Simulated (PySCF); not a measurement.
C5H6F2O.
Atom-mapped SMILES: `[F:1][CH:2]([F:3])/[CH:4]=[CH:5]\[C@@H:6]1[CH2:7][O:8]1` (hydrogens: H9 on C2; H10 on C4; H11 on C5; H12 on C6; H13, H14 on C7)

Level of theory: TDDFT wB97X-D/def2-SVPD, vertical, gas phase, core orbitals frozen in the response (PySCF). The structure is a single PBE0-D3(BJ)/def2-SVP conformer in the gas phase; no vibrational or solvent corrections. Torsions of this conformer, `[F:1][CH:2]([F:3])/[CH:4]=[CH:5]\[C@@H:6]1[CH2:7][O:8]1`: F1–C2–C4–C5 157°, C4–C5–C6–C7 61°.

Computed states:

| state | E (eV) | f |
| --- | --- | --- |
| S1 | 6.56 | 0.024 |
| S2 | 6.67 | 0.315 |
| S3 | 7.63 | 0.0083 |
| S4 | 7.76 | 0.026 |
| S5 | 8.41 | 0.014 |
| S6 | 8.57 | 0.071 |
| S7 | 8.60 | 0.018 |
| S8 | 8.73 | 0.0033 |
| S9 | 8.78 | 0.046 |
| S10 | 8.91 | 0.023 |

Broadening: Gaussians 0.3 eV wide at half height, area fixed by f = 4.319×10⁻⁹ ∫ε dν̃. The cross-section is σ = 3.8235×10⁻²¹ ε cm², given in Mb (10⁻¹⁸ cm²). The width is an assumption, not a result. The curve ends short of the highest state used, and states not computed would add to its high-energy end.

Task: Give the broadened spectrum and its maxima.

Result: 
```json
{"E (eV)": "6.11", "σ (Mb)": "0.02"}
{"E (eV)": "6.16", "σ (Mb)": "0.10"}
{"E (eV)": "6.21", "σ (Mb)": "0.36"}
{"E (eV)": "6.26", "σ (Mb)": "1.15"}
{"E (eV)": "6.31", "σ (Mb)": "3.23"}
{"E (eV)": "6.36", "σ (Mb)": "8.03"}
{"E (eV)": "6.41", "σ (Mb)": "17.59"}
{"E (eV)": "6.46", "σ (Mb)": "33.76"}
{"E (eV)": "6.52", "σ (Mb)": "61.69"}
{"E (eV)": "6.57", "σ (Mb)": "87.37"}
{"E (eV)": "6.62", "σ (Mb)": "107.18"}
{"E (eV)": "6.67", "σ (Mb)": "113.59"}
{"E (eV)": "6.72", "σ (Mb)": "103.78"}
{"E (eV)": "6.77", "σ (Mb)": "81.61"}
{"E (eV)": "6.82", "σ (Mb)": "55.18"}
{"E (eV)": "6.87", "σ (Mb)": "32.05"}
{"E (eV)": "6.93", "σ (Mb)": "13.65"}
{"E (eV)": "6.98", "σ (Mb)": "5.67"}
{"E (eV)": "7.03", "σ (Mb)": "2.02"}
{"E (eV)": "7.08", "σ (Mb)": "0.62"}
{"E (eV)": "7.13", "σ (Mb)": "0.16"}
{"E (eV)": "7.18", "σ (Mb)": "0.04"}
{"E (eV)": "7.23", "σ (Mb)": "0.03"}
{"E (eV)": "7.28", "σ (Mb)": "0.07"}
{"E (eV)": "7.34", "σ (Mb)": "0.25"}
{"E (eV)": "7.39", "σ (Mb)": "0.60"}
{"E (eV)": "7.44", "σ (Mb)": "1.29"}
{"E (eV)": "7.49", "σ (Mb)": "2.47"}
{"E (eV)": "7.54", "σ (Mb)": "4.19"}
{"E (eV)": "7.59", "σ (Mb)": "6.34"}
{"E (eV)": "7.64", "σ (Mb)": "8.53"}
{"E (eV)": "7.69", "σ (Mb)": "10.20"}
{"E (eV)": "7.75", "σ (Mb)": "10.70"}
{"E (eV)": "7.80", "σ (Mb)": "9.65"}
{"E (eV)": "7.85", "σ (Mb)": "7.58"}
{"E (eV)": "7.90", "σ (Mb)": "5.17"}
{"E (eV)": "7.95", "σ (Mb)": "3.06"}
{"E (eV)": "8.00", "σ (Mb)": "1.58"}
{"E (eV)": "8.05", "σ (Mb)": "0.77"}
{"E (eV)": "8.10", "σ (Mb)": "0.52"}
{"E (eV)": "8.16", "σ (Mb)": "0.90"}
{"E (eV)": "8.21", "σ (Mb)": "1.90"}
{"E (eV)": "8.26", "σ (Mb)": "3.84"}
{"E (eV)": "8.31", "σ (Mb)": "7.09"}
```

Maxima: 186 nm (6.66 eV), ε about 30000, made up of S2 (95%); 160 nm (7.74 eV), ε about 2800, made up of S3 (19%) and S4 (81%) (ε in L mol⁻¹ cm⁻¹; maxima over ε = 5, shares over 10%). At its high-energy end, 8.31 eV, the curve is still rising (ε about 1900, from S5 and S6).

Task: What would ε be at 6.66 eV, the highest of these maxima, with half the width (0.15 eV)?

Result: About 57000 L mol⁻¹ cm⁻¹ against 29700, a factor of about 1.9; a lone state at its own centre would give exactly 2.

Task: On this curve, what absorbance would a 10⁻⁵ mol/L sample give at 193 nm over a 1 cm path?

Result: 193 nm is 6.424 eV, where ε is about 5600 L mol⁻¹ cm⁻¹, so A = ε c l ≈ 0.056 (Beer–Lambert, with the gas-phase spectrum and the assumed width).

Task: Coming from long wavelengths, where does ε first pass 100 L mol⁻¹ cm⁻¹?

Result: At about 200 nm (6.21 eV), 0.34 eV below S1.

All these states lie below the vertical ionisation energy of 10.02 eV (ΔSCF).

The TDDFT wB97X-D/def2-SVPD run behind this (14 atoms in its input) took 2 min of wall time on one thread (processor not recorded).
